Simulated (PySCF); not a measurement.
P2, triplet, at a GFN2-xTB geometry (a higher spin typed on purpose: for a closed-shell molecule this is an excited state); HF/def2-SVPD, IEF-PCM(water) in PySCF.

A correct input:

Here is a job for PySCF.
```python
from pyscf import gto, scf, solvent

mol = gto.Mole()
mol.atom = '''
    P    -0.00000000   -0.00000000   -1.02175405
    P     0.00000000    0.00000000    1.02175405
'''
mol.basis = 'def2-svpd'
mol.spin = 2
mol.verbose = 4
mol.build()

mf = scf.UHF(mol)
mf = mf.PCM()
mf.with_solvent.method = 'IEF-PCM'
mf.with_solvent.eps = 78.3553
mf.kernel()
```

It converges to -681.19619 Eh.

Edit:
```diff
 mf = mf.PCM()
-mf.with_solvent.method = 'IEF-PCM'
+mf.with_solvent.method = 'IEFPCM-SMD'
 mf.with_solvent.eps = 78.3553
```

Task: Predict the outcome of the edited job.

Result: The model's name is misspelt. The program stops before any SCF cycle: `RuntimeError: Unknown implicit solvent model: IEFPCM-SMD`.

Edit:
```diff
 mf.with_solvent.method = 'IEF-PCM'
-mf.with_solvent.eps = 78.3553
+mf.with_solvent.eps = 'water'
 mf.kernel()
```

Task: What does the program do after this edit?

Result: Eps was given the solvent's name. The program stops before any SCF cycle: `TypeError: unsupported operand type(s) for -: 'str' and 'float'`.
